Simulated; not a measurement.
Species: Pa+. Configuration: [Rn] 5f2 7s2.

All-electron calculation, scalar-relativistic Kohn-Sham, exchange-only LDA, spin-polarised, spherical densities, finite nucleus; open shells are filled with parallel spins first (spin-orbit coupling, left out, can overturn this in heavy ions); Fermi nuclear charge, rms radius 5.6995 fm. Program: a radial shooting solver on a logarithmic mesh with Libxc functionals.

Energy parts (eV):
| part | energy |
|---|---|
| total | -739257.86 |
| kinetic | 864415.19 |
| electron-nucleus | -1867009.97 |
| Hartree | 275286.07 |
| exchange | -11949.14 |

Orbitals (lengths in bohr, moments of r in powers of bohr; r(max) is where P^2 peaks):
| orbital | occ. | eigenvalue (eV) | r(max) | <1/r> |
|---|---|---|---|---|
| 1s down | 1 | -112808.8 | 0.008298 | 120.1 |
| 1s up | 1 | -112808.8 | 0.008298 | 120.1 |
| 2s up | 1 | -21012.18 | 0.04917 | 28.31 |
| 2s down | 1 | -21012.18 | 0.04917 | 28.31 |
| 2p up | 3 | -17542.27 | 0.04185 | 23.81 |
| 2p down | 3 | -17542.26 | 0.04185 | 23.81 |
| 3s up | 1 | -5288.546 | 0.1391 | 10.45 |
| 3s down | 1 | -5288.395 | 0.1391 | 10.45 |
| 3p up | 3 | -4322.052 | 0.1415 | 9.177 |
| 3p down | 3 | -4321.897 | 0.1415 | 9.178 |
| 3d up | 5 | -3464.775 | 0.1155 | 8.529 |
| 3d down | 5 | -3464.652 | 0.1155 | 8.529 |
| 4s up | 1 | -1340.425 | 0.3098 | 4.557 |
| 4s down | 1 | -1340.309 | 0.3098 | 4.557 |
| 4p up | 3 | -1024.322 | 0.3306 | 4.021 |
| 4p down | 3 | -1024.215 | 0.3306 | 4.021 |
| 4d up | 5 | -700.2035 | 0.3338 | 3.632 |
| 4d down | 5 | -700.0867 | 0.3338 | 3.632 |
| 4f up | 7 | -354.6315 | 0.2904 | 3.286 |
| 4f down | 7 | -354.4650 | 0.2905 | 3.287 |
| 5s up | 1 | -300.1458 | 0.6462 | 2.047 |
| 5s down | 1 | -299.5479 | 0.6459 | 2.049 |
| 5p up | 3 | -202.8810 | 0.7180 | 1.766 |
| 5p down | 3 | -202.0875 | 0.7175 | 1.769 |
| 5d up | 5 | -99.3241 | 0.8164 | 1.455 |
| 5d down | 5 | -98.2933 | 0.8152 | 1.459 |
| 6s up | 1 | -52.3085 | 1.382 | 0.8738 |
| 6s down | 1 | -51.0492 | 1.382 | 0.8714 |
| 6p up | 3 | -28.8886 | 1.648 | 0.6984 |
| 6p down | 3 | -27.8288 | 1.653 | 0.6932 |
| 7s up | 1 | -9.1272 | 3.355 | 0.3334 |
| 7s down | 1 | -8.8399 | 3.406 | 0.3268 |
| 5f up | 2 | -8.8157 | 1.116 | 0.8660 |
| 5f down | 0 | -7.6724 | 1.114 | 0.8559 |

The highest occupied level is 5f up at -8.816 eV. The electron density at the nucleus is 6.27e+06 e/bohr^3 (large components only). The density falls to 0.001 e/bohr^3 at r = 5.05 bohr. Summed over all electrons, <r^2> = 86.27 bohr^2, which gives a Langevin (diamagnetic) susceptibility term of -68.3 x 10^-6 cm^3/mol. The spin density at the nucleus is 0.45 e/bohr^3 (1s 0.04, 2s -0.53, 3s -2.74, 4s 2.09, 5s -15.90, 6s 8.30, 7s 9.18). Spin moment in Bohr magnetons: 2.

Cost: the run behind this took 0.43 s on one thread (processor not recorded).
